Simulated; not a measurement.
## Energy profile

The step: C₂H₈Si (C[SiH2]C) + HF + HF → C₂H₇FSi (C[SiH](C)F) + HF + H₂; bonds formed: Si1–F7, H2–H8, H6–F9; bonds broken: Si1–H2, H6–F7, H8–F9 (atoms numbered as in the saddle structure below).

```xyz
15
angstrom
Si -0.3492 0.3118 -0.3436
H -0.1280 0.4576 1.3341
C -1.7614 -0.8071 0.2201
C 0.9414 -0.7958 -1.0951
H -1.0609 1.3053 -1.1821
H 1.5236 1.7403 0.7120
F 0.9696 1.7943 -0.2741
H 0.6803 0.7945 1.6172
F 1.7552 1.4170 1.7785
H -2.5169 -0.2532 0.7835
H -2.2513 -1.2173 -0.6704
H -1.4160 -1.6400 0.8379
H 0.4567 -1.6085 -1.6419
H 1.6043 -0.2511 -1.7667
H 1.5529 -1.2478 -0.3093
```

Electronic energies by CCSD(T) at an estimated basis limit (MP2 extrapolated from triple and quadruple zeta, plus CCSD(T) − MP2 in triple zeta), on PBE0-D4/def2-TZVP structures; C2H10F2Si, closed shell; no counterpoise correction. Basis: def2-TZVPP and def2-QZVPP; cores frozen in the correlated methods. Extrapolation: Hartree–Fock as exp(−7.88 √X), correlation as X^−2.97.

(1) Give the profile in eV, counted from the separated reactants. (An estimate is asked for; the value comes from the calculation.)

No T1 diagnostic of these runs exceeds 0.012.

## Answers

(1) Computed:
| point | eV |
| --- | --- |
| separated: C2H8Si (linked as [CH3][SiH2][CH3]; Si1, H2, C3, C4, H5, H10, H11, H12, H13, H14, H15; singlet) + HF (H6, F7; singlet) + HF (H8, F9; singlet) | 0.000 |
| start structure | -0.399 |
| saddle | 1.136 |
| end structure | -1.597 |
| separated: C2H7FSi (linked as [CH3][SiH]([CH3])[F]; Si1, C3, C4, H5, F7, H10, H11, H12, H13, H14, H15; singlet) + H2 (H2, H8; singlet) + HF (H6, F9; singlet) | -1.298 |

For scale, one of the runs: CCSD(T)/def2-TZVPP, 306 basis functions, launched by `dft run in.yaml --threads 8 --pin off --events-out ev --progress --plain --max-ram 19148MiB`. The run took 6.8 min on 8 CPU threads of an Arm Neoverse N1 (shared host), with 11 GiB of host memory at its peak.
